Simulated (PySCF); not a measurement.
**Electron correlation in Rn²⁺ (radon, charge +2)**

[Xe] 4f14 5d10 6s1 6p4 6d1, one real determinant (an excited configuration). Computed with PySCF 2.14 in aug-cc-pVTZ-PP with one added diffuse shell each of d, f type with ECP60MDF (6s5p5d3f, 67 functions), with scalar relativity through the core potential. Frozen: 5s2 5p6 5d10; 6 electrons correlated.

MP2 pair energies summed by pair of shells (mhartree):

```
 pair  energy  share (%)
6p-6p  -50.04       66.9
6p-6d  -17.02       22.8
6s-6p   -7.01        9.4
6s-6d   -0.74        1.0
```

Total MP2 correlation energy: -74.81 mhartree.

Same-spin part -20.19 and opposite-spin part -54.62 mhartree; SCS-MP2 scales them by 1/3 and 6/5 to -72.28 mhartree.

The reference is one real determinant that mixes LS terms of this configuration.

Spin-orbit coupling is strong in this species, so the high-spin LS determinant is a model state.
